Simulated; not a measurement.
Bk3+, 94 electrons, occupied as [Rn] 5f7 6f1 (not the ground configuration).

Calculated with a radial shooting solver on a logarithmic mesh with Libxc functionals: Dirac Kohn-Sham, PBE, spin-unpolarised, spherical densities, finite nucleus; open shells are shared between the two j in proportion to 2j + 1; Fermi nuclear charge, rms radius 5.82 fm (estimated from 0.836 A^(1/3) + 0.57 fm).

Energy parts (hartree):
total: -32196.5651
kinetic: 40597.1579
electron-nucleus: -84052.8201
Hartree: 11786.3418
exchange-correlation: -527.2446

Orbitals (lengths in bohr, moments of r in powers of bohr):
orbital,occ.,eigenvalue (hartree),<r>,<1/r>,<r^2>
1s1/2,2,-4841.289,0.01261,135.0,0.0002249
2s1/2,2,-924.0201,0.05203,34.58,0.003282
2p1/2,2,-893.8962,0.04177,34.60,0.002229
2p3/2,4,-710.2978,0.05270,24.24,0.003388
3s1/2,2,-238.2500,0.1358,12.50,0.02127
3p1/2,2,-224.2316,0.1271,12.43,0.01897
3p3/2,4,-181.3431,0.1467,9.677,0.02503
3d3/2,4,-159.1031,0.1260,9.581,0.01865
3d5/2,6,-150.6752,0.1317,9.058,0.02024
4s1/2,2,-63.60220,0.2937,5.367,0.09752
4p1/2,2,-57.12478,0.2909,5.262,0.09650
4p3/2,4,-45.64546,0.3287,4.319,0.1228
4d3/2,4,-35.34628,0.3234,4.144,0.1205
4d5/2,6,-33.27543,0.3344,3.960,0.1286
4f5/2,6,-19.71242,0.3189,3.713,0.1185
4f7/2,8,-19.14888,0.3242,3.644,0.1223
5s1/2,2,-15.53503,0.6017,2.421,0.4048
5p1/2,2,-12.90770,0.6214,2.311,0.4337
5p3/2,4,-10.01365,0.7008,1.955,0.5512
5d3/2,4,-6.14539,0.7705,1.739,0.6738
5d5/2,6,-5.71138,0.7976,1.667,0.7220
5f5/2,3,-1.52328,1.104,1.191,1.452
5f7/2,4,-1.46140,1.130,1.162,1.524
6s1/2,2,-3.31181,1.300,1.035,1.883
6p1/2,2,-2.50559,1.428,0.9311,2.281
6p3/2,4,-1.99539,1.642,0.7872,3.014
6f5/2,0.428571,-0.42558,4.437,0.2757,22.05
6f7/2,0.571429,-0.42277,4.479,0.2736,22.45

The highest occupied level is 6f7/2 at -11.504 eV. Summed over all electrons, <r^2> = 68.24 bohr^2, which gives a Langevin (diamagnetic) susceptibility term of -54.1 x 10^-6 cm^3/mol.

Time and hardware: the calculation behind this took 0.19 s on one thread (processor not recorded).
